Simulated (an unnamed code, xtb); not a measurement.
Ranking isomers of C3H7ClOSi2

4 gas-phase structures of C3H7ClOSi2, from a drawn sample of its isomers (lower ones may exist). Each was relaxed with GFN2-xTB; where two conformers were screened, the lower at r2SCAN-D4/def2-SVP//GFN2-xTB is listed:

A. `C#CC[Si@H](Cl)O[SiH3]`, a singlet
B. `ClC1=CC[SiH2]O[SiH2]1`, a singlet
C. `Cl[Si@@H]1OC=CC[SiH2]1`, a singlet
D. `[SiH3]O[Si@@H]1C=C[C@H]1Cl`, a singlet

Question: Which do you expect lowest at r2SCAN-D4/def2-SVP//GFN2-xTB, and how would the others follow?

Answer: Calculated order at r2SCAN-D4/def2-SVP//GFN2-xTB: B (0.0), C (1.9), A (18.8), D (100.8) kJ/mol. Less than 1 kcal/mol parts B and C, so the order within that pair means little. CCSD(T)/def2-SVP + ΔMP2/def2-TZVPP after further relaxation puts A lowest instead.

Energies above the lowest of each column, in kJ/mol; the last columns are at r2SCAN-D4/def2-SVP geometries and were run for some of them only (a dash: not run or not comparable):

```tsv
structure	GFN2-xTB	HF/STO-3G	r2SCAN-D4/def2-SVP//GFN2-xTB	r2SCAN-D4/def2-SVP	CCSD(T)/def2-SVP + ΔMP2/def2-TZVPP
B	4.5	70.4	0.0	0.9	5.6
C	59.6	0.0	1.9	0.0	38.8
A	0.0	140.8	18.8	16.6	0.0
D	105.8	220.4	100.8	–	–
```

CCSD(T)/def2-SVP + ΔMP2/def2-TZVPP puts A lowest of those it was run on; HF/STO-3G picks C, r2SCAN-D4/def2-SVP//GFN2-xTB picks B, r2SCAN-D4/def2-SVP picks C. CCSD(T)/def2-SVP + ΔMP2/def2-TZVPP orders those it was run on as A (0.0), B (5.6), C (38.8) kJ/mol. Flexible structures stand in one conformer each, not always the lowest. Frequencies (GFN2-xTB) were run for A, B, C alone. The ΔMP2 step shifts differences by up to 20.8 kJ/mol, which makes them less sure. ΔMP2 is the change of the MP2 energy from the smaller to the larger basis.

Over these structures GFN2-xTB departs from r2SCAN-D4/def2-SVP//GFN2-xTB by 22.8 kJ/mol on average once a common shift is removed. The r2SCAN-D4/def2-SVP//GFN2-xTB energy: about 2.2 s on a shared host (unnamed code, xtb 6.7.1).

Hardware used for the timed runs behind this: 4 threads of Arm Neoverse V2. The machines were shared, and the unnamed code was a development build.
